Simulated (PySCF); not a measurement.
Match each property card to its molecule.

Structures:
1. `[SiH3][SiH2][SiH2][SiH2]C1CCCC1`
2. `C#CC1C(=O)C=CC1=O`
3. `F[C@H](Br)C(F)(F)F`
4. `[BH3-][AsH2+]C(C)(C)C`

Card P (geometry PBE0-D3(BJ)/def2-SVP):
* Rotational constants A, B, C: 2.098, 1.932, 1.062 GHz
* Static isotropic polarisability (B3LYP/def2-SVPD): 83.9 au
* Isotropic shieldings of nuclei other than C and H, by class (GIAO KT3/pcSseg-1): -305 (2 O) ppm
* HOMO energy (B3LYP/def2-SVPD): -7.35 eV
* Strongest line among the 10 lowest singlet transitions (TDDFT B3LYP/def2-SVPD): S7 at 5.70 eV (217 nm, f = 0.278)
* Point group: Cs
* Largest of the computed one-bond spin–spin couplings (means over like bonds) (B3LYP/pcJ-1, spin–dipole term left out): 13C–1H +277.3, 13C–1H +183.1 (×2), 13C–1H +137.6 Hz

Card Q (geometry PBE0-D3(BJ)/def2-SVP):
- Rotational constants A, B, C: 3.363, 1.596, 1.460 GHz
- Static isotropic polarisability (PBE0/def2-SVPD): 101.0 au
- HOMO energy (PBE0/def2-SVPD): -8.00 eV
- Dipole moment (PBE0/def2-SVPD): 4.76 D
- Point group: Cs
- Lowest singlet excitation (TDDFT PBE0/def2-SVPD): 6.86 eV (181 nm, f = 0.003)

Card R (geometry PBE0-D3(BJ)/def2-SVP):
- Rotational constants A, B, C: 3.084, 1.162, 1.000 GHz
- Static isotropic polarisability (B3LYP/def2-SVPD): 50.7 au
- Point group: C1
- Lowest triplet excitation (Tamm–Dancoff) (TDA B3LYP/def2-SVPD): 5.42 eV
- Largest of the computed one-bond spin–spin couplings (means over like bonds) (B3LYP/pcJ-1 (pcSseg-1 on Br)): 19F–13C -348.0 (×3), 19F–13C -336.4, 13C–1H +190.7, 13C–13C +82.3 Hz

Card S (geometry PBE0-D3(BJ)/def2-SVP):
- Rotational constants A, B, C: 1.083, 0.447, 0.408 GHz
- HOMO energy (CAM-B3LYP/pcSseg-1): -8.94 eV
- Point group: C1
- Dipole moment (CAM-B3LYP/pcSseg-1): 0.90 D

All species are isolated and taken at one optimised geometry, non-relativistic unless stated. Electronic properties by PySCF. NMR classes are plain means over equivalent atoms (diastereotopic ones count apart unless rotation or inversion swaps them), as if these changed places fast.

Q: Which card belongs to which structure?

A: P = 2, Q = 4, R = 3, S = 1. What ties each card to its structure:
- 1 (card S), C5H18Si4, monoisotopic mass 190.0 u, 9 heavy atoms: an asymmetric top with C = 0.408 GHz, the lowest such constant on the cards; dipole 0.90 D.
- 2 (card P), C7H4O2, monoisotopic mass 120.0 u, 9 heavy atoms: an asymmetric top with C = 1.062 GHz; polarisability 83.9 au for 62 electrons.
- 3 (card R), C2HBrF4, monoisotopic mass 179.9 u, 7 heavy atoms: an asymmetric top with C = 1.000 GHz; polarisability 50.7 au for 84 electrons.
- 4 (card Q), C4H14AsB, monoisotopic mass 148.0 u, 6 heavy atoms: an asymmetric top with C = 1.460 GHz, the highest such constant on the cards; polarisability 101.0 au for 76 electrons; dipole 4.76 D.

Run times: 11 timed runs behind this (inputs of 8 to 27 atoms) took 31 s to 12 min of wall time each (median 84 s), on one thread of Arm Neoverse N1 (where recorded). For example: B3LYP/pcJ-1 indirect spin-spin coupling (13 atoms), 31 s; KT3/pcSseg-1 NMR shielding (13 atoms), 34 s; TDDFT PBE0/def2-SVPD (20 atoms), 67 s; PBE0-D3(BJ)/def2-SVP geometry optimisation (4 runs, 8 to 27 atoms), 74 s to 12 min each; TDDFT B3LYP/def2-SVPD (2 runs, 8 to 13 atoms), 2.4 to 3.4 min each; CAM-B3LYP/pcSseg-1 NMR shielding (27 atoms), 3.2 min. Each time covers all that its run computed. Some hosts were shared with other jobs, which can slow a run.
